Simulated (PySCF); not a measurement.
# Broadened absorption spectrum of C3H2F2O2

Compound: C3H2F2O2.
Numbering: `[O:1]=[C:2]([F:3])[CH2:4][C:5](=[O:6])[F:7]` (hydrogens: H8, H9 on C4)

Method: TDDFT CAM-B3LYP/def2-SVPD, vertical, gas phase, core orbitals frozen in the response (PySCF). The structure is a single GFN2-xTB conformer in the gas phase; no vibrational or solvent corrections. Torsions of this conformer, `[O:1]=[C:2]([F:3])[CH2:4][C:5](=[O:6])[F:7]`: O1–C2–C4–C5 0°, C2–C4–C5–O6 110°.

Broadening: Gaussians 0.3 eV wide at half height, area fixed by f = 4.319×10⁻⁹ ∫ε dν̃. The width is an assumption, not a result. The curve ends short of the highest state used, and states not computed would add to its high-energy end.

```tsv
E (eV)	ε (L mol⁻¹ cm⁻¹)
5.53	0
5.64	2
5.74	12
5.85	46
5.95	86
6.06	103
6.16	85
6.27	44
6.37	15
6.48	2
6.59	0
6.69	0
6.80	0
6.90	0
7.01	0
7.11	0
7.22	0
7.32	0
7.43	0
7.54	0
7.64	4
7.75	62
7.85	362
7.96	1259
8.06	2095
8.17	1886
8.27	963
8.38	253
8.49	40
8.59	49
```

(1) Locate the maxima and give the states behind the curve.

(2) On this curve, what absorbance would a 10⁻⁵ mol/L sample give at 193 nm over a 1 cm path?

(3) Coming from long wavelengths, where does ε first pass 100 L mol⁻¹ cm⁻¹?

Answers

(1) 205 nm (6.05 eV), ε about 100, made up of S1 (60%) and S2 (40%); 153 nm (8.10 eV), ε about 2200, made up of S3 (89%) and S4 (11%) (ε in L mol⁻¹ cm⁻¹; maxima over ε = 5, shares over 10%). At its high-energy end, 8.59 eV, the curve is still rising (ε about 49, from S5 and S6). The states used: S1 5.98 eV (f 0.0008); S2 6.16 eV (f 0.0006); S3 8.09 eV (f 0.022); S4 8.20 eV (f 0.0037); S5 8.86 eV (f 0.0017); S6 8.99 eV (f 0.039); S7 9.07 eV (f 0.056); S8 9.19 eV (f 0.0030).

(2) 193 nm is 6.424 eV, where ε is about 6.5 L mol⁻¹ cm⁻¹, so A = ε c l ≈ 6.5e-05 (Beer–Lambert, with the gas-phase spectrum and the assumed width).

(3) At about 206 nm (6.01 eV), 0.03 eV above S1.

Timing: the TDDFT CAM-B3LYP/def2-SVPD run behind this (9 atoms in its input) took 56 s on one thread (processor not recorded).
